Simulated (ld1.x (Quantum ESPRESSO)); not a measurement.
## Ag: PAW pseudisation with PBE, scalar-relativistic reference atom.

Input for ld1.x (Quantum ESPRESSO) 7.5:

```
&input
   title='Ag', zed=47., rel=1, dft='PBE', iswitch=3,
   config='[Kr] 4d10 5s1 5p0',
   nld=3, rlderiv=2.45, eminld=-9.0, emaxld=5.0, deld=0.04
 /
 &inputp
   pseudotype=3, lpaw=.true., tm=.true., lloc=-2, rcloc=2.15,
   nlcc=.true., new_core_ps=.true., rcore=1.45,
   which_augfun='GAUSS', rmatch_augfun=1.50,
   file_pseudopw='Ag.UPF', file_wfcaegen='ae.wfc', file_wfcncgen='nc.wfc', file_beta='beta', file_chi='chi', file_wfcusgen='us.wfc'
 /
6
4S  1  0   2.00   0.00  1.45  1.60  0.0
5S  2  0   1.00   0.00  1.45  1.60  0.0
4P  2  1   6.00   0.00  1.35  1.70  0.0
5P  3  1   0.00   0.00  1.35  1.70  0.0
4D  3  2  10.00   0.00  1.75  2.25  0.0
4D  3  2   0.00  -0.10  1.75  2.25  0.0
 &test
   configts(1)='4s2 4p6 4d10 5s1 5p0'
 /
```

Command:

```bash
ld1.x < Ag.in > Ag.out
```

Resulting log (shortened: banner, matrices, multipoles, cross overlaps and the repeated all-electron block are left out):

```
Program LD1 v.7.5
     --------------------------- All-electron run ----------------------------

     Ag
     scalar relativistic calculation

     atomic number is 47.00
     dft =PBE   lsd =0 sic =0 latt =0  beta=0.20 tr2=1.0E-14
     Exchange-correlation= PBE
                           (   1   4   3   4   0   0   0)
     mesh =1237 r(mesh) =  99.46963 a.u. xmin = -7.00 dx = 0.01250
     1 Ry =  13.60569312 eV, c = 137.03599908

     n l     nl                  e(Ry)          e(Ha)          e(eV)
     1 0     1S 1( 2.00)     -1861.7536      -930.8768    -25330.4483
     2 0     2S 1( 2.00)      -274.1154      -137.0577     -3729.5296
     2 1     2P 1( 6.00)      -245.8688      -122.9344     -3345.2153
     3 0     3S 1( 2.00)       -50.2523       -25.1262      -683.7174
     3 1     3P 1( 6.00)       -40.9750       -20.4875      -557.4932
     4 0     4S 1( 2.00)        -6.9861        -3.4931       -95.0511
     4 1     4P 1( 6.00)        -4.3046        -2.1523       -58.5668
     3 2     3D 1(10.00)       -26.3476       -13.1738      -358.4778
     4 2     4D 1(10.00)        -0.5471        -0.2735        -7.4433
     5 0     5S 1( 1.00)        -0.3237        -0.1619        -4.4046
     5 1     5P 1( 0.00)        -0.0541        -0.0271        -0.7367

     final scf error:  5.8E-15 reached in  29 iterations

     Etot =  -10632.075544 Ry,   -5316.037772 Ha, -144656.757108 eV

     Ekin =   11045.682223 Ry,    5522.841111 Ha,  150284.162659 eV
     Encl =  -25700.050737 Ry,  -12850.025369 Ha, -349667.003579 eV
     Eh   =    4320.465290 Ry,    2160.232645 Ha,   58782.924888 eV
     Exc  =    -298.172319 Ry,    -149.086160 Ha,   -4056.841075 eV

     normalization and overlap integrals

     s(1S/1S) =  1.000000  <r> =   0.0311  <r2> =    0.0013  r(max) =   0.0202
     s(2S/2S) =  1.000000  <r> =   0.1349  <r2> =    0.0215  r(max) =   0.1136
     s(2P/2P) =  1.000000  <r> =   0.1177  <r2> =    0.0169  r(max) =   0.0907
     s(3S/3S) =  1.000000  <r> =   0.3685  <r2> =    0.1553  r(max) =   0.3328
     s(3P/3P) =  1.000000  <r> =   0.3676  <r2> =    0.1569  r(max) =   0.3246
     s(4S/4S) =  1.000000  <r> =   0.9120  <r2> =    0.9431  r(max) =   0.8186
     s(4P/4P) =  1.000000  <r> =   1.0010  <r2> =    1.1499  r(max) =   0.8714
     s(3D/3D) =  1.000000  <r> =   0.3458  <r2> =    0.1425  r(max) =   0.2725
     s(4D/4D) =  1.000000  <r> =   1.4179  <r2> =    2.5077  r(max) =   1.0381
     s(5S/5S) =  1.000000  <r> =   3.1661  <r2> =   11.7172  r(max) =   2.4902
     s(5P/5P) =  1.000000  <r> =   5.3534  <r2> =   35.0967  r(max) =   3.8569

     ------------------------ End of All-electron run ------------------------

     --------------------- Generating PAW atomic setup --------------------

      Generating local potential from pseudized AE potential:
      Matching radius rcloc =   2.1500
      Enforcing V''(0)=0 (lloc=-2)

      Local pseudo, rcloc= 2.170 Estimated cut-off energy=     6.97 Ry

      Computing core charge for nlcc:

       r > 1.45 : true rho core
      Core charge pseudized with two Bessel functions
      Integrated core pseudo-charge :   0.05
      Wfc-us  4S rcutus= 1.608  Estimated cut-off energy=    21.77 Ry
      Wfc-us  5S rcutus= 1.608  Estimated cut-off energy=    44.21 Ry
      Wfc-us  4P rcutus= 1.690  Estimated cut-off energy=    30.17 Ry
      Wfc-us  5P rcutus= 1.690  Estimated cut-off energy=    56.07 Ry
      Wfc-us  4D rcutus= 2.225  Estimated cut-off energy=    23.92 Ry
      Wfc-us  4D rcutus= 2.225  Estimated cut-off energy=    32.48 Ry

     Required augmentation: GAUSS   radius:    1.500000
     Message from routine us2paw:
     GAUSS augmentation functions are ususally harder than BESSEL; use BESSEL instead unless you have discontinuity in local potential

     Estimated PAW energy = -557.202152 Ryd

     ------------------- End of pseudopotential generation -------------------

     Computing logarithmic derivative in   2.44397
     Computing logarithmic derivative in   2.44397
     Computing the partial wave expansion
     R is outside the sphere for l=    0 j= 0.00
     R is outside the sphere for l=    0 j= 0.00
     R is outside the sphere for l=    1 j= 0.00
     R is outside the sphere for l=    1 j= 0.00
     R is outside the sphere for l=    2 j= 0.00
     R is outside the sphere for l=    2 j= 0.00

     ---------------------- Testing the pseudopotential ----------------------

     Ag
     scalar relativistic calculation

     atomic number is 47.00   valence charge is 19.00
     dft = SLA  PW   PBX  PBC   lsd =0 sic =0 latt =0  beta=0.20 tr2=1.0E-14
     mesh =1237 r(mesh) =  99.46963 xmin = -7.00 dx = 0.01250

     n l     nl             e AE (Ry)        e PS (Ry)    De AE-PS (Ry)
     1 0     4S   1( 2.00)       -6.98613       -6.98610       -0.00002
     2 1     4P   1( 6.00)       -4.30458       -4.30456       -0.00002
     3 2     4D   1(10.00)       -0.54707       -0.54706       -0.00001
     2 0     5S   1( 1.00)       -0.32373       -0.32373       -0.00000
     3 1     5P   1( 0.00)       -0.05415       -0.05415       -0.00000

     eps = 2.1E-16  iter =  6

     Etot =  -10632.075544 Ry,   -5316.037772 Ha, -144656.757108 eV
     Etotps =  -557.202153 Ry,    -278.601076 Ha,   -7581.121496 eV

     Ekin =     392.618377 Ry,     196.309188 Ha,    5341.845147 eV
     Encl =    -909.345239 Ry,    -454.672619 Ha,  -12372.272263 eV
     Ehrt =     257.697086 Ry,     128.848543 Ha,    3506.147465 eV
     Ecxc =    -298.172376 Ry,    -149.086188 Ha,   -4056.841845 eV
     (Ecc =      -0.025425 Ry,      -0.012712 Ha,      -0.345922 eV)

     ---------------------- End of pseudopotential test ----------------------
```

Generation and configuration tests took about 1.6 s on one core of a shared server CPU.

Transferability test of the new file with ld1.x, input:

```
&input
   title='Ag', zed=47., rel=1, dft='PBE', iswitch=2,
   config='[Kr] 4d10 5s1 5p0'
 /
 &test
   file_pseudo='Ag.UPF', nconf=8,
   configts(1)='4s2 4p6 4d10 5s1 5p0',
   configts(2)='4s2 4p6 4d10 5s0 5p0',
   configts(3)='4s2 4p6 4d9 5s0 5p0',
   configts(4)='4s2 4p6 4d8 5s0 5p0',
   configts(5)='4s2 4p6 4d7 5s0 5p0',
   configts(6)='4s2 4p6 4d10 5s0 5p1',
   configts(7)='4s2 4p6 4d9 5s1 5p0',
   configts(8)='4s2 4p6 4d9 5s1 5p1'
 /
```

```bash
ld1.x < Ag.test.in > Ag.test.out
```

Pseudopotential blocks of its output, shortened (energy terms left out; the distinct warnings before each block abridged to one line each):

```
     ---------------------- Testing the pseudopotential ----------------------

     n l     nl             e AE (Ry)        e PS (Ry)    De AE-PS (Ry)
     1 0     4S   1( 2.00)       -6.98613       -6.98610       -0.00002
     2 1     4P   1( 6.00)       -4.30458       -4.30456       -0.00002
     3 2     4D   1(10.00)       -0.54707       -0.54706       -0.00001
     2 0     5S   1( 1.00)       -0.32373       -0.32373       -0.00000
     3 1     5P   1( 0.00)       -0.05415       -0.05415       -0.00000

     eps = 2.1E-16  iter =  6

     Etot =  -10632.075544 Ry,   -5316.037772 Ha, -144656.757108 eV
     Etotps =  -557.202153 Ry,    -278.601076 Ha,   -7581.121496 eV

     ---------------------- End of pseudopotential test ----------------------

          Warning: n=1, l=0 expected 0 nodes, found 1
     ---------------------- Testing the pseudopotential ----------------------

     n l     nl             e AE (Ry)        e PS (Ry)    De AE-PS (Ry)
     1 0     4S   1( 2.00)       -7.59065       -7.58968       -0.00097
     2 1     4P   1( 6.00)       -4.91145       -4.91077       -0.00068
     3 2     4D   1(10.00)       -1.14941       -1.14919       -0.00022
     2 0     5S   1( 0.00)       -0.82952       -0.82963        0.00011
     3 1     5P   1( 0.00)       -0.46274       -0.46283        0.00009

     eps = 5.2E-15  iter = 12

     Etot =  -10631.505396 Ry,   -5315.752698 Ha, -144648.999851 eV
     Etotps =  -556.631863 Ry,    -278.315931 Ha,   -7573.362305 eV
     dEtot_ae =       0.570148 Ry
     dEtot_ps =       0.570290 Ry,   Delta E=      -0.000142 Ry

     ---------------------- End of pseudopotential test ----------------------

          BEWARE! Errors in PS-KS equations
     Warning: n=2, l=0 expected 1 nodes, found 4
     Warning: n=2, l=1 expected 0 nodes, found 1
     Warning: n=3, l=1 expected 1 nodes, found 3
     ---------------------- Testing the pseudopotential ----------------------

     n l     nl             e AE (Ry)        e PS (Ry)    De AE-PS (Ry)
     1 0     4S   1( 2.00)       -8.64340       -8.64340        0.00000
     2 1     4P   1( 6.00)       -5.95168       -5.95168        0.00000
     3 2     4D   1( 9.00)       -2.12347       -2.16973        0.04626  !
     2 0     5S   1( 0.00)       -1.52825       -1.52825        0.00000
     3 1     5P   1( 0.00)       -1.05448       -1.05448        0.00000

     eps = 3.5E-18  iter =  4

     Etot =  -10629.880051 Ry,   -5314.940025 Ha, -144626.885902 eV
     Etotps =  -333.991386 Ry,    -166.995693 Ha,   -4544.184305 eV
     dEtot_ae =       2.195493 Ry
     dEtot_ps =     223.210767 Ry,   Delta E=    -221.015273 Ry

     ---------------------- End of pseudopotential test ----------------------

          BEWARE! Errors in PS-KS equations
     ---------------------- Testing the pseudopotential ----------------------

     n l     nl             e AE (Ry)        e PS (Ry)    De AE-PS (Ry)
     1 0     4S   1( 2.00)       -9.82713       -9.82713        0.00000
     2 1     4P   1( 6.00)       -7.11735       -7.11735        0.00000
     3 2     4D   1( 8.00)       -3.21492       -3.32890        0.11398  !
     2 0     5S   1( 0.00)       -2.31048       -2.31048        0.00000
     3 1     5P   1( 0.00)       -1.74292       -1.74292        0.00000

     eps = 3.7E-18  iter =  4

     Etot =  -10627.219911 Ry,   -5313.609956 Ha, -144590.692866 eV
     Etotps =  -350.456519 Ry,    -175.228259 Ha,   -4768.203844 eV
     dEtot_ae =       4.855632 Ry
     dEtot_ps =     206.745634 Ry,   Delta E=    -201.890002 Ry

     ---------------------- End of pseudopotential test ----------------------

          BEWARE! Errors in PS-KS equations
     ---------------------- Testing the pseudopotential ----------------------

     n l     nl             e AE (Ry)        e PS (Ry)    De AE-PS (Ry)
     1 0     4S   1( 2.00)      -11.11637      -14.32246        3.20609  !
     2 1     4P   1( 6.00)       -8.38385       -8.38385        0.00000
     3 2     4D   1( 7.00)       -4.40306       -4.58577        0.18271  !
     2 0     5S   1( 0.00)       -3.16250       -3.16250        0.00000
     3 1     5P   1( 0.00)       -2.50954       -2.50954        0.00000

     eps = 2.9E-19  iter =  6

     Etot =  -10623.418864 Ry,   -5311.709432 Ha, -144538.976976 eV
     Etotps =  -372.515328 Ry,    -186.257664 Ha,   -5068.329231 eV
     dEtot_ae =       8.656680 Ry
     dEtot_ps =     184.686825 Ry,   Delta E=    -176.030145 Ry

     ---------------------- End of pseudopotential test ----------------------

          ---------------------- Testing the pseudopotential ----------------------

     n l     nl             e AE (Ry)        e PS (Ry)    De AE-PS (Ry)
     1 0     4S   1( 2.00)       -7.13467       -7.13379       -0.00088
     2 1     4P   1( 6.00)       -4.45436       -4.45379       -0.00056
     3 2     4D   1(10.00)       -0.69327       -0.69302       -0.00025
     2 0     5S   1( 0.00)       -0.42303       -0.42303       -0.00000
     3 1     5P   1( 1.00)       -0.12424       -0.12426        0.00002

     eps = 5.8E-15  iter = 11

     Etot =  -10631.791410 Ry,   -5315.895705 Ha, -144652.891267 eV
     Etotps =  -556.917979 Ry,    -278.458989 Ha,   -7577.255116 eV
     dEtot_ae =       0.284134 Ry
     dEtot_ps =       0.284174 Ry,   Delta E=      -0.000040 Ry

     ---------------------- End of pseudopotential test ----------------------
```

The test run then stopped with an error in new_paw_hamiltonian: “negative rho”.
